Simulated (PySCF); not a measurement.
C5H13AlO.
Atom-mapped SMILES: `[CH2:1]=[C:2]([CH3:3])[AlH2-:4][O+:5]([CH3:6])[CH3:7]` (hydrogens: H8, H9 on C1; H10, H11, H12 on C3; H13, H14 on Al4; H15, H16, H17 on C6; H18, H19, H20 on C7)

Structure used (GFN2-xTB), in Å, numbered top down from 1:
```xyz
20
C5H13AlO angstrom
C      1.257    0.488   -1.849
C      1.550    0.151   -0.591
C      2.818    0.691    0.031
Al     0.443   -1.005    0.635
O     -1.337   -0.440    0.274
C     -2.415   -1.142   -0.303
C     -1.616    0.912    0.556
H      0.370    0.109   -2.341
H      1.885    1.130   -2.458
H      2.669    0.833    1.104
H      3.138    1.632   -0.416
H      3.621   -0.037   -0.090
H      0.148   -2.518    0.335
H      0.518   -0.571    2.147
H     -3.271   -1.166    0.379
H     -2.716   -0.683   -1.249
H     -2.058   -2.155   -0.481
H     -0.709    1.323    1.000
H     -2.445    0.997    1.264
H     -1.854    1.460   -0.360
```

PySCF, density fitting, gas phase, GFN2-xTB geometry. The standard run uses grid level 2 after a coarse-grid start, the def2-universal JK fitting basis (with tight functions added where the orbital basis needs them), an energy threshold of 1e-9 Eh and DIIS. The changed runs have no coarse-grid stage.

Problem. Standard PBE0/pcSseg-1: E = -515.478457 Eh, HOMO -6.735 eV, LUMO 0.138 eV, dipole 4.959 D, 14 cycles (coarse-grid cycles included). What changes at PBE0/pcSseg-1 with: damping 0.3 at the start, DIIS from the seventh cycle?

Solution. E = -515.478457 Eh (0.000 mEh), HOMO -6.735 eV (0.000), LUMO 0.138 eV (0.000), dipole 4.959 D (0.000), 13 SCF cycles. The result matches the standard run within 0.02 mEh and 0.003 eV; such settings steer the iterations and don't enter the energy expression.

The cycles:
```
cycle   1  E = -515.4125685508  dE =  4.881e-01  |g| = 5.244e-01  |ddm| = 3.722e+00
cycle   2  E = -515.4567328660  dE = -4.416e-02  |g| = 3.181e-01  |ddm| = 6.704e-01
cycle   3  E = -515.4674668594  dE = -1.073e-02  |g| = 2.345e-01  |ddm| = 4.198e-01
cycle   4  E = -515.4715976730  dE = -4.131e-03  |g| = 1.841e-01  |ddm| = 2.935e-01
cycle   5  E = -515.4735315466  dE = -1.934e-03  |g| = 1.541e-01  |ddm| = 2.379e-01
cycle   6  E = -515.4643786787  dE =  9.153e-03  |g| = 2.547e-01  |ddm| = 2.921e-01
cycle   7  E = -515.4365983965  dE =  2.778e-02  |g| = 4.342e-01  |ddm| = 4.948e-01
cycle   8  E = -515.4783124241  dE = -4.171e-02  |g| = 2.604e-02  |ddm| = 3.167e-01
cycle   9  E = -515.4784543761  dE = -1.420e-04  |g| = 3.235e-03  |ddm| = 1.995e-02
cycle  10  E = -515.4784567498  dE = -2.374e-06  |g| = 1.017e-03  |ddm| = 3.340e-03
cycle  11  E = -515.4784570117  dE = -2.618e-07  |g| = 1.592e-04  |ddm| = 1.076e-03
cycle  12  E = -515.4784570182  dE = -6.504e-09  |g| = 2.470e-05  |ddm| = 1.714e-04
cycle  13  E = -515.4784570183  dE = -1.328e-10  |g| = 1.239e-05  |ddm| = 3.272e-05
```

Run times: of two timed runs behind this (PBE0/pcSseg-1 NMR shielding; inputs of 20 atoms), the shorter took 45 s of wall time and the longer 52 s, on one thread of Intel Xeon Platinum 8259CL. The hosts were shared with other jobs.
